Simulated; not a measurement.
Reaction (β-hydride elimination): `CN[SiH](Cl)Cl` → `Cl[SiH2]Cl` + `C=N`

Isolated molecules relaxed with PBE0-D4/def2-TZVP; ΔE leaves out vibrations. CCSD(T)/CBS is the MP2 limit (def2-TZVPP, def2-QZVPP) plus CCSD(T) − MP2 in def2-TZVPP, frozen cores. This one scheme is used for every species. Functionals use def2-TZVPP. One conformer a species, not always the lowest.

```json
{"species": "`CN[SiH](Cl)Cl`", "CAM-B3LYP energy (Eh)": "-1305.95649"}
{"species": "`Cl[SiH2]Cl`", "CAM-B3LYP energy (Eh)": "-1211.26323"}
{"species": "`C=N`", "CAM-B3LYP energy (Eh)": "-94.62007"}
```

Work out ΔE.

ΔE = (-1211.26323) + (-94.62007) − (-1305.95649) = 0.07319 Eh = +192.2 kJ/mol. CCSD(T)/CBS gives +195.7 kJ/mol.

Largest T1 diagnostic among the species: 0.012.

Leaving LDA and LC-ωPBE aside and taking each functional with its dispersion term where it has one, the values, not all of them listed here, spread over 37.5 kJ/mol, from BLYP-D4 to r2SCAN0-D4. LDA lies +54.4 kJ/mol from PBE without D4. The D4 term adds +17.4 kJ/mol with B3LYP and +9.6 kJ/mol with PBE0; it sums over pairs of atoms, weighted by their polarisabilities, and B3LYP, whose exchange is more repulsive, gets the larger term.

B3LYP here is the variant with VWN-RPA as its local correlation; programs differ in this.

Wall-clock times of runs on species here (5 to 10 atoms): BLYP-D4/def2-TZVPP single point (3 runs), 0.9 to 1.8 s each; PBE0-D4/def2-TZVP vibrational analysis (3 runs), 11 s to 2.3 min each. They ran on 2 to 4 threads of Intel Xeon Platinum 8488C (where recorded). Some hosts were shared, so the times are rough. The program was a development build.
